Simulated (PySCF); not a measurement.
C₂H₁₀BNO, neutral, multiplicity 1. Atoms are numbered in the order given.

```xyz
15

B     -0.5138    -0.4598    -1.0066
H      0.4206    -1.1991    -1.3366
H     -1.5751    -1.0535    -0.8056
O     -0.6682     0.7513    -1.7530
H      0.0330     0.8457    -2.3989
C      1.1057     0.8356     0.5712
N     -0.1008     0.0098     0.5537
C     -0.0317    -1.1324     1.4619
H      1.3054     1.2483     1.5725
H      1.9564     0.2159     0.2547
H      0.9687     1.6457    -0.1556
H     -0.8933     0.5982     0.8193
H      0.1640    -0.8163     2.4984
H      0.7743    -1.7984     1.1256
H     -0.9779    -1.6856     1.4085
```
Charge 0, spin multiplicity 1.

Geometry: PBE0-D3(BJ)/def2-SVP. The structure was generated by enumeration; whether it is a known compound was not checked.

Calculation: PBE0-D3(BJ)/def2-SVP run with PySCF.

No scaling factor is applied to the harmonic values.

```
mode  ν (cm⁻¹)  IR (km/mol)  moving atoms (share of kinetic energy)
----  --------  -----------  --------------------------------------
1          104          5.7          H 41 %, O 22 %, B 19 %, C 15 %
2          212          6.8                   H 73 %, O 14 %, C 9 %
3          224         18.9                  H 57 %, O 26 %, C 12 %
4          256          5.1                          H 79 %, C 13 %
5          302         37.9                  H 64 %, C 15 %, B 11 %
6          350         12.8          H 60 %, C 18 %, N 10 %, B 10 %
7          390          9.1          H 45 %, C 19 %, N 19 %, O 11 %
8          449          6.5          H 33 %, C 29 %, N 21 %, O 13 %
9          633         99.1                  B 51 %, N 23 %, H 18 %
10         830         57.9                          H 76 %, B 17 %
11         933         24.7                          H 76 %, C 16 %
12         958         50.1                  H 56 %, C 30 %, N 12 %
13        1031          1.7                          H 74 %, C 12 %
14        1048         49.4                  H 44 %, O 29 %, B 21 %
15        1077          2.2                          H 73 %, C 22 %
16        1101         22.7                                  H 90 %
17        1141        128.3                          H 80 %, B 12 %
18        1166         62.0                          H 69 %, B 16 %
19        1208          5.1                  H 38 %, N 35 %, C 23 %
20        1246         78.1          H 56 %, B 15 %, N 15 %, C 13 %
21        1254         49.2          H 54 %, N 18 %, B 15 %, C 11 %
22        1278         33.1                  H 67 %, C 17 %, N 14 %
23        1408          3.2                          H 84 %, C 15 %
24        1434          2.2                           H 84 %, C 9 %
25        1442          6.2                          H 81 %, C 19 %
26        1467         10.6                                  H 96 %
27        1473         14.4                                  H 96 %
28        1479         18.9                          H 88 %, N 10 %
29        1489         26.7                                  H 97 %
30        2381        175.0                                  H 95 %
31        2434        299.4                          H 89 %, B 11 %
32        3061         21.0                                  H 97 %
33        3065         31.2                                  H 97 %
34        3163         11.9                          H 90 %, C 10 %
35        3168          5.8                          H 90 %, C 10 %
36        3196          1.8                          H 90 %, C 10 %
37        3198          1.5                          H 90 %, C 10 %
38        3524         25.5                                  H 93 %
39        3960         50.4                                  H 94 %
```
